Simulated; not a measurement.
The same ligand exchange along the group B, Al, In.

Gas-phase electronic energies from the program, PBE0-D4/def2-TZVP geometries. CCSD(T)/CBS adds triple-zeta CCSD(T) − MP2 to the extrapolated MP2 energy (def2 sets, frozen cores). This one scheme is used for every species. Functionals use def2-TZVPP. def2 core potentials past Kr. For In outer-core shells are correlated without core-valence functions, which leaves a few kJ/mol of doubt a bond. Each species was taken in one conformer, which may not be the lowest.

```
                                                 reaction  RPA@PBE/def2-TZVPP (eV)  ωB97X-V (eV)  B2PLYP (eV)  HF/CBS(def2) (eV)
                          `CB(O)F` + NH₃ → `CB(N)O` + H–F                     0.50          0.52         0.53               0.64
`[CH3][Al]([OH])[F]` + NH₃ → `[CH3][Al]([NH2])[OH]` + H–F                     1.06          1.09         1.12               1.18
`[CH3][In]([OH])[F]` + NH₃ → `[CH3][In]([NH2])[OH]` + H–F                     0.55          0.66         0.65               0.75
```

(1) Give the CCSD(T)/CBS values in the same order. (Estimate.)

Largest T1 diagnostic: 0.016, for `[CH3][In]([OH])[F]`.

Results:

(1) The calculation gave: 0.45, 1.05, 0.54 eV.

Wall-clock times of runs on species here (2 to 10 atoms): PBE0-D4/def2-TZVPP single point (8 runs), 0.15 to 3.5 s each; PBE0-D4/def2-TZVP vibrational analysis (8 runs), 1.2 s to 2.7 min each. They ran on 2 to 4 threads of AMD EPYC 7R13 or Arm Neoverse V2 (where recorded). Some hosts were shared, so the times are rough. The program was a development build.
